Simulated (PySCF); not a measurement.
## Po(64+): ionisation energy

Po(64+) [Ar] 3d2 (3F) → Po(65+) [Ar] 3d1 (2D), as a difference of total energies. Computed with PySCF 2.14 in an uncontracted even-tempered set (17 s from 19 bohr⁻², ratio 2.5; 13 p from 25 bohr⁻², ratio 2.5; 7 d from 25 bohr⁻², ratio 2.5; 4 f from 86 bohr⁻², ratio 2.7; 3 g from 130 bohr⁻², ratio 2.7), with scalar relativity by spin-free X2C-1e. Correlated levels: outer shells: [Ne] frozen; virtual orbitals above 40 to 60 times the deepest correlated orbital energy dropped. The calculations carry no spin-orbit coupling.

```csv
method,ionisation energy (eV)
UHF,7118.3
LDA,7115.1
PBE,7117.0
PBE0,7117.7
r2SCAN,7120.1
B97-3,7117.7
r2SCANh,7120.0
MP2 (outer shells),7117.9
SCS-MP2 (outer shells),7117.8
```

Spin-orbit coupling is strong in these open shells (close to jj coupling). The scalar numbers leave it out and a first-order estimate fails, so it can dominate the gap to the real levels.

Breit and QED terms and the two-electron picture change are absent.

For comparison: 7191 ± 24 eV (theoretical estimate listed by NIST; NIST Atomic Spectra Database, ionization energies).
